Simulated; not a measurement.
Values are calculated unless marked as measured or tabulated.
Np IV, configuration [Rn] 5f4 (the NIST ground configuration). Level of theory: scalar-relativistic Kohn-Sham, LDA (Slater exchange, Perdew-Wang correlation), spin-polarised, spherical densities, finite nucleus; open shells are filled with parallel spins first (spin-orbit coupling, left out, can overturn this in heavy ions); Fermi nuclear charge, rms radius 5.7436 fm (a radial shooting solver on a logarithmic mesh with Libxc functionals).

Unscreened Slater integrals over Kohn-Sham orbitals (hartree). They are taken over the spin-up orbitals.

F0(5f,5f): 0.68102
F2(5f,5f): 0.33703
F4(5f,5f): 0.21876
F6(5f,5f): 0.16004
F0(5f,6p): 0.57123
F2(5f,6p): 0.26363
G2(5f,6p): 0.18584
G4(5f,6p): 0.13586
F0(5f,6s): 0.64780
G3(5f,6s): 0.21516
F0(5f,5d): 0.80830
F2(5f,5d): 0.37508
F4(5f,5d): 0.23891
G1(5f,5d): 0.43821
G3(5f,5d): 0.26987
G5(5f,5d): 0.19222
F0(6p,6p): 0.51747
F2(6p,6p): 0.28393
F0(6p,6s): 0.56285
G1(6p,6s): 0.35204
F0(6p,5d): 0.62981
F2(6p,5d): 0.21177
G1(6p,5d): 0.063087
G3(6p,5d): 0.060225
F0(6s,6s): 0.62959
F0(6s,5d): 0.74008
G2(6s,5d): 0.12973
F0(5d,5d): 1.0417
F2(5d,5d): 0.55181
F4(5d,5d): 0.37581

Derived for the open shells (J is the average intra-shell exchange parameter used in DFT+U). 5f: F4/F2 = 0.649, F6/F2 = 0.475, J = (286 F2 + 195 F4 + 250 F6)/6435 = 0.02783 hartree.

Timing: the run behind this took 0.41 s on one thread (processor not recorded).
